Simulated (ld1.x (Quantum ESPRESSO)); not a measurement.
**thorium (Th) ultrasoft: all-electron and pseudo phase curves**

| Quantity | Value |
| --- | --- |
| Element | Th (Z = 90) |
| Generator | ld1.x (Quantum ESPRESSO) 7.5 |
| Type | ultrasoft |
| Functional | LDA (PZ) |
| Relativity | fully relativistic |
| Frozen core | [Xe] 4f14 5d10 |
| Valence charge | 12 |
| Reference configuration | 5f0 6s2 6p6 6d2 7s1 7p0 (charge +1) |
| Partial waves | 6s (bound): rcut 2.75, rcutus 3.00 bohr; 7s (bound): rcut 2.75, rcutus 3.00 bohr; 6p (bound): rcut 2.90, rcutus 3.10 bohr; 7p (bound, empty): rcut 2.90, rcutus 3.10 bohr; 6d (bound): rcut 3.40, rcutus 4.15 bohr; 6d channel at 0.15 Ry: rcut 3.40, rcutus 4.15 bohr; 5f (bound, empty): rcut 1.50, rcutus 1.65 bohr; 5f channel at 1 Ry: rcut 1.50, rcutus 1.65 bohr |
| Local potential | all-electron potential smoothed inside 2.00 bohr (lloc = -1) |
| Core correction | Bessel-smoothed model core, default radius (core density twice the valence density) |
| Augmentation charge | PSQ, inside the norm-conserving radii |

Open shells are filled in proportion to 2j + 1 (rel_dist='average').

The phase is arctan(r·u′/u) with u = r·R(r), unwrapped; energies in Ry, scanned from -6 to 5 Ry. A pole is an energy at which the radial function vanishes at the test radius. The pseudo phase is shifted by a multiple of π to meet the all-electron one at the reference energy, and phase errors are pseudo minus all-electron; the curves can meet again beyond the range given. Levels narrower than the energy grid can be missing from the lists of poles.

```json
{"channel": "s", "radius (bohr)": "4.51", "reference energy (Ry)": "-0.71", "poles, all-electron": "-0.27, 2.79", "poles, pseudo": "-0.24, 3.20", "unbroken range about the reference energy with phases within 0.05 rad": "below -0.6", "phase error 1 Ry above the reference energy (rad)": "+0.021"}
{"channel": "p1/2", "radius (bohr)": "4.51", "reference energy (Ry)": "-0.47", "poles, all-electron": "-2.60, 0.26, 3.47", "poles, pseudo": "-2.60, 0.23, 2.85", "unbroken range about the reference energy with phases within 0.05 rad": "below 0.9", "phase error 1 Ry above the reference energy (rad)": "-0.017"}
{"channel": "p3/2", "radius (bohr)": "4.51", "reference energy (Ry)": "-0.40", "poles, all-electron": "-2.00, 0.59, 3.99", "poles, pseudo": "-2.00, 0.55, 2.99", "unbroken range about the reference energy with phases within 0.05 rad": "below 1.2", "phase error 1 Ry above the reference energy (rad)": "-0.009"}
{"channel": "d3/2", "radius (bohr)": "4.51", "reference energy (Ry)": "-0.67", "poles, all-electron": "-0.54, 1.75", "poles, pseudo": "-0.58, 1.01", "unbroken range about the reference energy with phases within 0.05 rad": "-0.7 to -0.7", "phase error 1 Ry above the reference energy (rad)": "-0.058"}
{"channel": "d5/2", "radius (bohr)": "4.51", "reference energy (Ry)": "-0.63", "poles, all-electron": "-0.47, 1.84", "poles, pseudo": "-0.48, 1.08", "unbroken range about the reference energy with phases within 0.05 rad": "-0.7 to 0.3", "phase error 1 Ry above the reference energy (rad)": "-0.064"}
{"channel": "f5/2", "radius (bohr)": "4.51", "reference energy (Ry)": "-0.75", "poles, all-electron": "-0.74, 1.10, 3.84", "poles, pseudo": "-0.74, 1.10, 3.84", "unbroken range about the reference energy with phases within 0.05 rad": "the whole range", "phase error 1 Ry above the reference energy (rad)": "+0.000"}
{"channel": "f7/2", "radius (bohr)": "4.51", "reference energy (Ry)": "-0.71", "poles, all-electron": "-0.69, 1.13, 3.88", "poles, pseudo": "-0.69, 1.13, 3.88", "unbroken range about the reference energy with phases within 0.05 rad": "the whole range", "phase error 1 Ry above the reference energy (rad)": "+0.000"}
```

A Bessel basis up to 400 Ry misses an occupied level by 0.05 Ry, so cutoffs and ghosts were not judged. Its overlap operator is not positive definite in a basis up to 400 Ry (lowest eigenvalue p1/2 -0.17, p3/2 -0.08, d3/2 -1.09, d5/2 -0.92), so the file is unfit for use: the generalised eigenproblem breaks down once the basis is large enough, and its test numbers describe a broken file.

Phases in the p3/2 channel:

```json
{"E (Ry)": "-6.00", "all-electron": "1.474", "pseudo": "1.474"}
{"E (Ry)": "-5.48", "all-electron": "1.469", "pseudo": "1.469"}
{"E (Ry)": "-4.96", "all-electron": "1.463", "pseudo": "1.463"}
{"E (Ry)": "-4.44", "all-electron": "1.456", "pseudo": "1.456"}
{"E (Ry)": "-3.92", "all-electron": "1.446", "pseudo": "1.446"}
{"E (Ry)": "-3.40", "all-electron": "1.435", "pseudo": "1.435"}
{"E (Ry)": "-2.88", "all-electron": "1.418", "pseudo": "1.418"}
{"E (Ry)": "-2.36", "all-electron": "1.388", "pseudo": "1.388"}
{"E (Ry)": "-1.84", "all-electron": "-1.748", "pseudo": "-1.749"}
{"E (Ry)": "-1.32", "all-electron": "-1.830", "pseudo": "-1.831"}
{"E (Ry)": "-0.80", "all-electron": "-2.026", "pseudo": "-2.027"}
{"E (Ry)": "-0.28", "all-electron": "-3.769", "pseudo": "-3.770"}
{"E (Ry)": "0.24", "all-electron": "-4.603", "pseudo": "-4.608"}
{"E (Ry)": "0.76", "all-electron": "-4.750", "pseudo": "-4.763"}
{"E (Ry)": "1.28", "all-electron": "-4.861", "pseudo": "-4.926"}
{"E (Ry)": "1.80", "all-electron": "-5.140", "pseudo": "-6.737"}
{"E (Ry)": "2.32", "all-electron": "-7.252", "pseudo": "-7.723"}
{"E (Ry)": "2.84", "all-electron": "-7.697", "pseudo": "-7.835"}
{"E (Ry)": "3.36", "all-electron": "-7.794", "pseudo": "-7.897"}
{"E (Ry)": "3.88", "all-electron": "-7.845", "pseudo": "-7.967"}
{"E (Ry)": "4.40", "all-electron": "-7.885", "pseudo": "-8.122"}
{"E (Ry)": "4.92", "all-electron": "-7.930", "pseudo": "-9.526"}
```

Timing: the calculation behind this needed 3 s (wall time) on one thread (processor not recorded).
